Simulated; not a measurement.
Reactions of CH7B2FSi, SMILES `B[SiH2]C(B)F`.

Gas-phase electronic energies from the program, PBE0-D4/def2-TZVP geometries. CBS: MP2 limit from def2 TZ/QZ plus the TZ coupled-cluster correction, frozen cores. This one scheme is used for every species. Functionals use def2-TZVPP. Elements past krypton have def2 core potentials. For Ge, I outer-core shells are correlated without core-valence functions, which leaves a few kJ/mol of doubt a bond. Scalar relativity is left out up to krypton. Each species was taken in one conformer, which may not be the lowest. Close contacts that the SMILES don't draw, and that count in the energies: F···B 1.87 Å in `B[SiH2]C(B)F`.

```csv
reaction,PBE-D4 (kJ/mol),MP2/CBS(def2) (kJ/mol),CCSD(T)/CBS(def2) (kJ/mol)
`B[SiH2]C(B)F` + `C=C(O)[SiH3]` → `BOC(=C)[SiH3]` + `B[SiH2]CF`,-94,-118,-121
`B[SiH2]C(B)F` + `C[CH]1[NH][AlH]1` → `B[SiH2][CH]1[NH][AlH]1` + `BC(C)F`,15,-6,-7
`B[SiH2]C(B)F` + `OC(F)[SiH3]` → `BC(F)[SiH2]F` + `BC(O)[SiH3]`,-198,-239,-226
`B[SiH2]C(B)F` + `C[NH][GeH3]` → `B[N](C)[GeH3]` + `B[SiH2]CF`,-114,-136,-137
`B[SiH2]C(B)F` + `SBS` → `BSBS` + `B[SiH2]CF`,-36,-58,-57
`B[SiH2]C(B)F` + `C[SiH](F)P` → `BP[SiH](C)F` + `BC(F)[SiH3]`,-55,-70,-65
`B[SiH2]C(B)F` + `O[Si](F)(F)[SiH3]` → `B[Si](O)(F)[SiH3]` + `BC(F)[SiH2]F`,55,45,43
`B[SiH2]C(B)F` + `F[SiH3]` → `B[SiH2]F` + `BC(F)[SiH3]`,16,10,6
`B[SiH2]C(B)F` + `F[CH2][GeH2][Cl]` → `B[CH2][GeH2][Cl]` + `BC(F)[SiH2]F`,-250,-309,-293
`B[SiH2]C(B)F` + HI → `BI` + `B[SiH2]CF`,-30,-56,-54
```

Largest T1 diagnostic: 0.015, for `B[SiH2][CH]1[NH][AlH]1`.

Wall-clock times of runs on species here (2 to 12 atoms): PBE-D4/def2-TZVPP single point (25 runs), 0.4 to 7.5 s each on 2 to 4 threads; PBE0-D4/def2-TZVP vibrational analysis (20 runs), 3.6 s to 11 min each on 2 to 4 threads, plus one NVIDIA H100 GPU for 2 of the runs. They ran on various AMD EPYC, Arm Neoverse and Intel Xeon processors (where recorded). Some hosts and some GPUs were shared, so the times are rough. The program was a development build.
